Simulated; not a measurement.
CH$_{5}$ClNNbO, SMILES `[CH3][Nb](=[NH])([OH])[Cl]`, 10 atoms. The species carries charge 0 and has multiplicity 1. Correlated methods include outer-core shells of Nb, which these sets cover unevenly. Nb: def2 effective core potential. All runs use 4 threads of a server CPU on a shared host. Correlated methods freeze the cores.

Task: How many basis functions does each run have, and how long does it take? RKS B3LYP-D4/def2-TZVPP energy and forces; RKS ωB97M-V/def2-QZVPP energy; RKS PBE0-D4/def2-TZVP frequencies; RKS PBE0-D4/def2-SVP energy; RKS PBE0-D4/def2-QZVPP energy; RHF-CCSD(T)/def2-SVP energy; RHF-MP2/def2-QZVPP energy; RKS PBE0-D4/def2-TZVP relaxation (11 steps); RKS PBE-QIDH (frozen core)/def2-TZVPP energy; RKS ωB97M-V/def2-SVP energy; direct RPA on PBE orbitals/def2-TZVPP energy; RHF-CCSD(T)/def2-TZVPP energy. (An estimate is asked.)

Result: the program gave: Other jobs shared the machine, so times are rough.

| level | job | functions | wall time | peak host memory (GiB) |
| --- | --- | --- | --- | --- |
| RKS PBE0-D4/def2-SVP | energy | 116 | 1.1 s | 0.3 |
| RKS ωB97M-V/def2-SVP | energy | 116 | 3.6 s | 0.43 |
| RKS B3LYP-D4/def2-TZVPP | energy and forces | 261 | 4 s | 0.78 |
| RKS PBE-QIDH (frozen core)/def2-TZVPP | energy | 261 | 4.2 s | 0.73 |
| direct RPA on PBE orbitals/def2-TZVPP | energy | 261 | 6 s | 0.74 |
| RKS PBE0-D4/def2-QZVPP | energy | 472 | 6.5 s | 1.8 |
| RHF-CCSD(T)/def2-SVP | energy | 116 | 6.5 s | 0.73 |
| RKS ωB97M-V/def2-QZVPP | energy | 472 | 15 s | 2.1 |
| RHF-MP2/def2-QZVPP | energy | 472 | 17 s | 2.8 |
| RKS PBE0-D4/def2-TZVP | relaxation (11 steps) | 200 | 32 s | 0.6 |
| RHF-CCSD(T)/def2-TZVPP | energy | 261 | 88 s | 7.8 |
| RKS PBE0-D4/def2-TZVP | frequencies | 200 | 2.1 min | 0.6 |

B3LYP here is the variant with VWN-RPA as its local correlation; programs differ in this.
